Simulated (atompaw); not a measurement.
**N (Z = 7): PAW (atompaw) pseudisation with PBE, non-relativistic reference atom.**

The input file (atompaw 4.2.0.5):

```
N 7
GGA-PBE loggrid 1500 logderivrange -3 5 201
2 2 0 0 0 0
2 0 1
2 1 4
0 0 0
c
v
v
2
2.75 2.30 2.65 1.80
y
-1.05
n
y
3.35
n
y
0.05
y
1.95
n
custom polynom2 7 10 vanderbiltortho besselshape
3 0.5 ultrasoft
1.20
2.75
2.75
2.75
2.75
2.75
PWSCFOUT
UPFDX 0.0125d0 UPFXMIN -7.d0 UPFZMESH 7.d0
END
```

Command:

```bash
atompaw < N.input > N.log
```

The program printed (summary file):

```
Completed calculations for N (AE)

 Exchange-correlation type: GGA, Perdew-Burke-Ernzerhof

 Radial integration grid is logarithmic
 r0 =   1.0695298E-03 h =   7.4867086E-03   n =      1500 rmax =   8.0000000E+01

 Non-relativistic calculation

 AEatom converged in  27 iterations
   nz     =   7.00
   delta  =       3.393029698688E-17

 All Electron Orbital energies:
  n  l      occupancy      energy
  1  0      2.0000000E+00 -2.8318697E+01
  2  0      1.0000000E+00 -1.3966136E+00
  2  1      4.0000000E+00 -5.5205368E-01

 Total energy
   Total                    :     -107.99842501400245

 ---
 Completed calculations for N (SC)

 Exchange-correlation type: GGA, Perdew-Burke-Ernzerhof

 Radial integration grid is logarithmic
 r0 =   1.0695298E-03 h =   7.4867086E-03   n =      1500 rmax =   8.0000000E+01

 Non-relativistic calculation

 SCatom converged in   1 iterations
   nz     =   7.00
   delta  =       2.543197943229E-17

 Valence Electron Orbital energies:
  n  l      occupancy      energy
   2  0      1.0000000E+00 -1.3966136E+00
   2  1      4.0000000E+00 -5.5205368E-01

 Total energy
   Total                    :     -107.99842501450368
   Valence                  :      -26.75197308933308

 PAW parameters:
       lmax =            2
         rc =    2.7528388717176555
        irc =         1050
   rc_shape =    2.2999220081810359
    rc_vloc =    2.6516559559496069
    rc_core =    1.8097245346712785
   Vloc: Non norm-conserving form with l= 3;e=   5.0000E-01
   Projector type: improved polynomial pseudization + Vanderbilt ortho.
   Bessel compensation charge shape zeroed at   2.2999E+00

 Number of basis functions     6
 No.   n  nodes  l      Energy         Cp coeff         Occ
  1    2    1    0   -0.1396614E+01 -0.1984356E+02  0.1000000E+01
  2  999    2    0   -0.1050000E+01 -0.4344959E+02  0.0000000E+00
  3    2    0    1   -0.5520537E+00 -0.2049058E+02  0.4000000E+01
  4  999    1    1    0.3350000E+01  0.1143722E+00  0.0000000E+00
  5  999    0    2    0.5000000E-01 -0.2997024E+02  0.0000000E+00
  6  999    1    2    0.1950000E+01 -0.1053841E+01  0.0000000E+00

 Eigenvalues of overlap operator (in the basis of projectors):
    1        4.70263689E-02
    2        7.62327909E-02
    3        5.32402186E-01
    4        7.05699779E+02
    5        1.63942866E+05
    6        7.10624036E+08

 Orbital leakage outside PAW augmentation regions
   orb  is_core?  %out_of_sphere
   1 0    T           0.00
   2 0    F           2.65
   2 1    F           7.76

 Summary of PAW energies
   Total valence energy     :    -26.75194290732198
   Smooth energy            :      1.82158726518652
   One center               :    -28.57353017250849
   Smooth kinetic           :      2.43136265302095
   Vloc energy              :      0.04532536367233
   Smooth exch-corr         :     -1.15441641759769
   One-center xc            :    -11.84194575973714
```

The run took about 0.87 s on one core of a shared server CPU.
